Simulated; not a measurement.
Rf3+, 101 electrons, occupied as [Rn] 5f14 7s0.5 7p0.5 (fractional occupations, a model configuration). Calculated with a radial shooting solver on a logarithmic mesh with Libxc functionals: scalar-relativistic Kohn-Sham, PBE, spin-polarised, spherical densities, finite nucleus; open shells are filled with parallel spins first (spin-orbit coupling, left out, can overturn this in heavy ions); Fermi nuclear charge, rms radius 5.95 fm (estimated from 0.836 A^(1/3) + 0.57 fm).

X-ray form factor f0, the Fourier transform of the density (f0(0) = 101):

sin(theta)/lambda (1/angstrom),f0 (electrons)
0.05,100.036
0.1,97.404
0.15,93.648
0.2,89.258
0.25,84.572
0.3,79.837
0.4,70.925
0.5,63.327
0.6,57.092
0.8,47.674
1,40.894
1.25,34.587
1.5,29.592
2,21.761

The calculation behind this took 0.48 s on one thread (processor not recorded).
